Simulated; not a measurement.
Charge is removed step by step from the 2s down level of the curium ion Cm3+, starting from [He] 2s(up 1, down 1) 2p6 3s2 3p6 3d10 4s2 4p6 4d10 4f14 5s2 5p6 5d10 5f7 6s2 6p6. Calculated with a radial shooting solver on a logarithmic mesh with Libxc functionals: scalar-relativistic Kohn-Sham, PBE, spin-polarised, spherical densities, finite nucleus; open shells are filled with parallel spins first (spin-orbit coupling, left out, can overturn this in heavy ions); Fermi nuclear charge, rms radius 5.8153 fm.

| removed (e) | E - E(0) (eV) | eigenvalue (eV) | E minus straight line (eV) |
|---|---|---|---|
| 0 | 0.000 | -24493 | 0.000 |
| 0.1 | 2445.8 | -24523 | -13.707 |
| 0.2 | 4894.6 | -24554 | -24.368 |
| 0.3 | 7346.5 | -24584 | -31.981 |
| 0.4 | 9801.5 | -24614 | -36.547 |
| 0.5 | 12259.4 | -24644 | -38.067 |
| 0.6 | 14720.5 | -24674 | -36.541 |
| 0.7 | 17184.5 | -24704 | -31.970 |
| 0.8 | 19651.7 | -24734 | -24.355 |
| 0.9 | 22122 | -24764 | -13.698 |
| 1 | 24595 | -24795 | 0.000 |

Removing the whole electron costs 24595 eV by Delta-SCF, against 24493 eV from minus the eigenvalue at the starting occupation. Slater's transition state (half an electron removed) gives 24644 eV. Integrating minus the eigenvalue over the occupation (Janak's theorem) gives 24644 eV. In this scalar-relativistic scheme the density is built from large components alone, so the theorem holds only approximately. The mean slope of the eigenvalue, de/dn, is 301 eV per electron.

Cost: 11 timed runs behind this needed 0.24 to 0.26 s of wall time each (median 0.25 s), on one thread (processor not recorded).
